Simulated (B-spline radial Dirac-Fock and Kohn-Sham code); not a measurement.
Core and valence levels of Cf³⁺

System: Cf³⁺ in the configuration 1s2 2s2 2p6 3s2 3p6 3d10 4s2 4p6 4d10 4f14 5s2 5p6 5d10 5f9 6s2 6p6, inside a Watson sphere of charge -3 and radius 1.8 Å (a model of the Madelung potential; inside it an electron's potential energy is raised by 24.0 eV); nuclear rms radius 5.8435 fm (A = 251).

The run's input, task.json:

```json
{"items": [{
  "Z": 98,
  "q": 3,
  "cfg": [[1, 0, 2], [2, 0, 2], [2, 1, 6], [3, 0, 2], [3, 1, 6], [3, 2, 10], [4, 0, 2], [4, 1, 6], [4, 2, 10], [4, 3, 14], [5, 0, 2], [5, 1, 6], [5, 2, 10], [5, 3, 9], [6, 0, 2], [6, 1, 6]],
  "A": 251,
  "rrms": 5.8435,
  "watson": [-3, 1.8],
  "do": ["binding"]
}]}
```

Launch: `python xray_run.py task.json out`

The computed values come from a radial finite-basis atomic code: Dirac-Fock (average of configuration) total-energy differences with a finite nucleus, the Breit interaction including its frequency dependence, and self-energy and vacuum-polarisation corrections. The model has no electron correlation. Energies are counted from the vacuum level.

All terms are in eV, carry their sign (relaxation lowers the binding energy) and add up to the binding energy; ⟨r⟩ is the mean radius of the orbital in the initial state.

```tsv
subshell	−ε (Koopmans)	relaxation	Gaunt	retardation	self-energy	vacuum polarisation	binding energy	⟨r⟩ (bohr)
1s	135981.1	-111.67	-664.71	64.74	-443.75	122.10	134947.8	0.012
2s	26232.2	-67.21	-83.72	6.68	-75.91	20.38	26032.4	0.051
2p1/2	25328.0	-73.54	-140.30	12.61	-9.20	3.03	25120.6	0.041
2p3/2	20056.7	-66.08	-85.67	21.18	-7.09	-0.58	19918.5	0.052
3s	6849.1	-38.93	-17.09	1.41	-17.86	4.82	6781.5	0.133
3p1/2	6436.3	-40.71	-28.37	2.04	-2.66	0.80	6367.4	0.125
3p3/2	5190.3	-36.58	-16.79	4.38	-1.94	-0.18	5139.2	0.145
3d3/2	4550.2	-40.56	-12.62	1.27	1.05	-0.20	4499.1	0.125
3d5/2	4308.8	-39.25	-8.91	1.39	0.46	-0.19	4262.3	0.130
4s	1860.3	-19.11	-4.09	0.34	-4.87	1.33	1834.0	0.289
4p1/2	1669.2	-19.36	-6.87	0.46	-0.64	0.21	1643.0	0.286
4p3/2	1330.1	-17.17	-3.65	1.08	-0.46	-0.06	1309.9	0.323
4d3/2	1028.3	-17.60	-2.19	0.18	0.32	-0.06	1009.0	0.317
4d5/2	967.1	-16.98	-1.28	0.22	0.17	-0.06	949.2	0.328
4f5/2	569.2	-18.14	-0.05	-0.11	0.29	-0.05	551.2	0.313
4f7/2	552.7	-17.79	0.37	-0.10	0.23	-0.05	535.3	0.318
5s	444.5	-8.21	-0.95	0.07	-1.27	0.35	434.5	0.594
5p1/2	364.5	-7.88	-1.56	0.09	-0.13	0.05	355.1	0.614
5p3/2	279.1	-6.60	-0.73	0.25	-0.09	-0.02	271.9	0.690
5d3/2	159.2	-5.72	-0.29	0.02	0.09	-0.02	153.2	0.761
5d5/2	146.1	-5.35	-0.10	0.03	0.06	-0.02	140.7	0.788
5f	16.24	-2.91	0.14	-0.03	0.04	-0.01	13.48	1.126
6s	71.87	-1.56	-0.18	0.01	-0.26	0.07	69.95	1.310
6p1/2	45.40	-1.32	-0.26	0.01	-0.02	0.01	43.82	1.435
6p3/2	30.14	-0.83	-0.10	0.04	-0.01	-0.01	29.24	1.668
```

For the deepest level, K (1s), the Breit terms make up -0.445 % of the binding energy, QED -0.238 % and orbital relaxation -0.083 %.

Spin-orbit splittings: 2p 5202.1 eV, 3p 1228.2 eV, 3d 236.8 eV, 4p 333.1 eV, 4d 59.80 eV, 4f 15.85 eV, 5p 83.24 eV, 5d 12.57 eV.
